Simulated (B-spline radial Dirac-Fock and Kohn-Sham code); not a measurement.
# Binding energies of Bk⁷⁸⁺ at several levels of theory

System: Bk⁷⁸⁺, [Ar] 3d1.

The density-functional columns are spherical, spin-unpolarised Dirac-Kohn-Sham results without Breit or QED terms: −ε is minus the orbital energy of the initial state and ΔSCF the difference of two total energies. The reference in the last column comes from relaxed Dirac-Fock hole states (ΔSCF) with Breit and QED corrections and a finite nucleus. All numbers are from an atomic code on a B-spline grid, in eV; a selection of levels is shown. The Kohn-Sham columns are given as differences from the reference. For the 1s level of heavy atoms much of the gap between ΔSCF and the reference is the Breit and QED part, -890.6 eV here; for other levels the error of the functional can be larger.

```csv
level,LDA −ε − DF,LDA ΔSCF − DF,Dirac-Fock
K,-11.3,+896.1,138547.1
L1,-211.1,+9.5,32042.6
L2,-127.0,+149.9,31210.7
L3,-174.0,+45.3,26197.7
M1,-106.3,-16.0,12514.7
M2,-56.3,+41.1,12174.2
M3,-70.5,+15.0,10844.6
"M4,5",-90.9,+7.7,10315.3
```

Values without a named source are computed, but for edge energies of neutral atoms, which are taken from tables.
